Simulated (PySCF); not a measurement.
Compound: C9H8NP.
Atom-mapped SMILES: `[CH:1]#[C:2][c:3]1[cH:4][n:5][c:6]([CH:7]2[CH2:8][CH2:9]2)[cH:10][p:11]1`

Geometry (GFN2-xTB, Å), atoms numbered from 1 in this order:
```xyz
19
C9H8NP angstrom
C      4.2635    2.2649    0.9559
C      3.3200    1.5533    0.7365
C      2.2040    0.7329    0.4737
C      0.9531    1.3274    0.3080
N     -0.1862    0.7305    0.0498
C     -0.2642   -0.5924   -0.0874
C     -1.6047   -1.1261   -0.3962
C     -2.5238   -0.3126   -1.2745
C     -2.8179   -0.4370    0.1780
C      0.8100   -1.4647    0.0348
P      2.4424   -1.0012    0.3704
H      5.0876    2.8844    1.1493
H      0.8847    2.4082    0.3955
H     -1.6446   -2.2038   -0.4969
H     -3.1407   -0.8432   -1.9838
H     -2.1398    0.6321   -1.6263
H     -2.6321    0.4237    0.8008
H     -3.6444   -1.0546    0.4955
H      0.6233   -2.5243   -0.0907
```

Definitions: NICS(0) = −σiso at the ring centroid; NICS(1) = −σiso and NICS(1)zz = −σzz at ±1 Å along the ring normal z. Level: GIAO PBE0/pcSseg-1 (PySCF, non-relativistic, gas phase) on the GFN2-xTB geometry, one conformer.

Ring bond lengths (Å), with Mayer bond orders in brackets: C3–C4 1.395 (1.34), C4–N5 1.312 (1.55), N5–C6 1.332 (1.41), C6–C10 1.389 (1.33), C10–P11 1.730 (1.33), P11–C3 1.753 (1.25); C7–C8 1.509 (0.93), C8–C9 1.487 (0.98), C9–C7 1.509 (0.94).

Give the NICS values of each ring in ppm.

| ring | type | NICS(0) | NICS(1), two faces | NICS(1)zz, two faces | rms pucker (Å) | centre to ring atoms, mean (Å) |
| --- | --- | --- | --- | --- | --- | --- |
| C3–C4–N5–C6–C10–P11 | 6-membered ring with N and P; formal bonds all aromatic | -5.5 | -9.6 / -9.6 | -21.8 / -21.8 | 0.00 | 1.47 |
| C7–C8–C9 | 3-membered carbocycle; formal bonds all single | -43.5 | -7.1 / -8.1 | -23.5 / -23.8 | 0.00 | 0.87 |

What do they say, and how far can they be read as aromaticity?

- C3–C4–N5–C6–C10–P11: mean NICS(1)zz -21.8 ppm, shielded.
- C7–C8–C9: mean NICS(1)zz -23.6 ppm, shielded. C7, C8, C9 have four or more neighbours, and the NICS criterion for π rings isn't applied. NICS(0) lies 36 ppm below the mean NICS(1).

And the bond-length index? HOMA = 1 − mean of α(R − Ropt)² over the ring bonds, with Krygowski's 1993 parameters (CC: Ropt 1.388 Å, α 257.7 Å⁻²; CN: Ropt 1.334 Å, α 93.52 Å⁻²; CP: Ropt 1.698 Å, α 118.91 Å⁻²).

- C3–C4–N5–C6–C10–P11: HOMA 0.91; the largest term is that of P11–C3, α(R − Ropt)² = 0.37.

Run time: the PBE0/pcSseg-1 NMR shielding run behind this (19 atoms in its input) took 2.1 min of wall time on one thread (processor not recorded).
